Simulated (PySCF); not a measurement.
Structure and vertical S1–T1 gap

Computed with PySCF, TDA wB97X-D/def2-SVP excited states, vertical, gas phase. Geometry: GFN2-xTB.

Each molecule in one low-energy conformer.

How does the vertical S1–T1 gap change along this series?
- COC=C=C=CC(C)=O (H replaced by OCH3)
- CC(=O)C=C=C=CF (H replaced by F)
- CC(=O)C=C=C=CN (H replaced by NH2)
- C=CC=C=C=CC(C)=O (H replaced by vinyl)


| molecule | S1 (eV) | S1 from | f(S1) | T1 (eV) | T1 from | S1 − T1 (eV) | S0–T1 spin-orbit coupling (cm⁻¹) | S1–T1 spin-orbit coupling (cm⁻¹) |
| --- | --- | --- | --- | --- | --- | --- | --- | --- |
| COC=C=C=CC(C)=O | 3.58 | HOMO−1→LUMO | 0.000 | 2.29 | HOMO→LUMO | 1.30 | 0.05 | 11.93 |
| CC(=O)C=C=C=CF | 3.54 | HOMO−1→LUMO | 0.000 | 2.50 | HOMO→LUMO | 1.04 | 0.04 | 12.36 |
| CC(=O)C=C=C=CN | 3.74 | HOMO−1→LUMO | 0.000 | 2.18 | HOMO→LUMO | 1.56 | 0.14 | 13.53 |
| C=CC=C=C=CC(C)=O | 3.26 | HOMO−1→LUMO | 0.000 | 1.99 | HOMO→LUMO | 1.26 | 0.06 | 8.82 |

The vertical S1–T1 gap is lowest for CC(=O)C=C=C=CF and highest for CC(=O)C=C=C=CN.

Time and hardware: 4 timed runs behind this (inputs of 13 to 17 atoms) took 22 to 47 s of wall time each, on one thread of various AMD EPYC and Arm Neoverse processors. The hosts were shared with other jobs, which can slow a run.
